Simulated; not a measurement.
Results of a calculation; reference values are marked as such.
Ti3+, configuration [Ar] 3d1.

Code: a radial shooting solver on a logarithmic mesh with Libxc functionals. Model: non-relativistic Kohn-Sham, PBE, spin-unpolarised, spherical densities, point nucleus.

Energy parts (hartree):
| part | energy |
|---|---|
| total | -847.32237 |
| kinetic | 846.60575 |
| electron-nucleus | -1983.91159 |
| Hartree | 330.81480 |
| exchange-correlation | -40.83133 |

Orbitals (lengths in bohr, moments of r in powers of bohr):
[
 {"orbital": "1s", "occ.": "2", "eigenvalue (hartree)": "-178.9737", "<r>": "0.07017", "<r^4>": "0.0001118", "<1/r>": "21.53"},
 {"orbital": "2s", "occ.": "2", "eigenvalue (hartree)": "-20.76094", "<r>": "0.3276", "<r^4>": "0.02827", "<1/r>": "4.493"},
 {"orbital": "2p", "occ.": "6", "eigenvalue (hartree)": "-17.54485", "<r>": "0.2909", "<r^4>": "0.02237", "<1/r>": "4.429"},
 {"orbital": "3s", "occ.": "2", "eigenvalue (hartree)": "-3.46131", "<r>": "0.9991", "<r^4>": "2.096", "<1/r>": "1.403"},
 {"orbital": "3p", "occ.": "6", "eigenvalue (hartree)": "-2.60308", "<r>": "1.059", "<r^4>": "2.912", "<1/r>": "1.290"},
 {"orbital": "3d", "occ.": "1", "eigenvalue (hartree)": "-1.28179", "<r>": "1.258", "<r^4>": "8.026", "<1/r>": "1.016"}
]

The highest occupied level is 3d at -34.879 eV. Virial ratio -V/T = 2.00085. For comparison, the ionisation energy in NIST's Atomic Spectra Database is 43.267 eV (measured). In exact Kohn-Sham theory the highest level is minus the ionisation energy, but local and semilocal functionals leave it too shallow, through self-interaction and a potential that decays too fast; potentials with the right tail come closer. The density falls to 0.001 e/bohr^3 at r = 2.78 bohr. The electron density at the nucleus is 7139 e/bohr^3.

Beside tabulated values, note that spin-unpolarised runs miss the spin-polarisation part of the exchange energy of open shells.

Timing: the run behind this needed 0.06 s of wall time on one thread (processor not recorded).
